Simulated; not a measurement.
Reaction (ligand exchange at the Si–C bond): `O/C(Cl)=C/[SiH3]` + `C[O][Zn][OH]` → `C[O][Zn][O][SiH3]` + `C=C(O)Cl`

Isolated molecules relaxed with PBE0-D4/def2-TZVP; ΔE leaves out vibrations. CBS: MP2 limit from def2 TZ/QZ plus the TZ coupled-cluster correction, frozen cores. DFT in def2-TZVPP. B3LYP here is the variant with VWN-RPA as its local correlation; programs differ in this. Scalar relativity is left out up to krypton. One conformer a species, not always the lowest.

| level | ΔE (kJ/mol) |
| --- | --- |
| PBE | -76.0 |
| r2SCAN | -88.6 |
| B3LYP | -97.1 |
| CCSD/def2-TZVPP | -101.8 |

Task: What does CCSD(T)/CBS give? (Estimate.)

Result: Computed: -93.6 kJ/mol. The listed levels differ from it by 17.6, 5.0, -3.5, -8.2 kJ/mol.

Largest T1 diagnostic among the species: 0.017.

From PBE to PBE0 (25 % exact exchange), in def2-TZVPP and without D4, ΔE moves by −10.4 kJ/mol. In def2-TZVPP, CCSD(T) changes the Hartree–Fock value by +30.8 kJ/mol (the triples alone add +5.4 kJ/mol) and MP2 by +32.9 kJ/mol. The D4 term adds +4.7 kJ/mol with B3LYP and +2.5 kJ/mol with PBE0; it sums over pairs of atoms, weighted by their polarisabilities, and B3LYP, whose exchange is more repulsive, gets the larger term.

Wall times of runs on species here: PBE0-D4/def2-TZVP vibrational analysis (3 runs), 44 to 81 s each. They ran on 2 to 4 threads of various AMD EPYC, Arm Neoverse and Intel Xeon processors, plus one NVIDIA H100 GPU for one of the runs. Shared hosts and GPUs; development build.
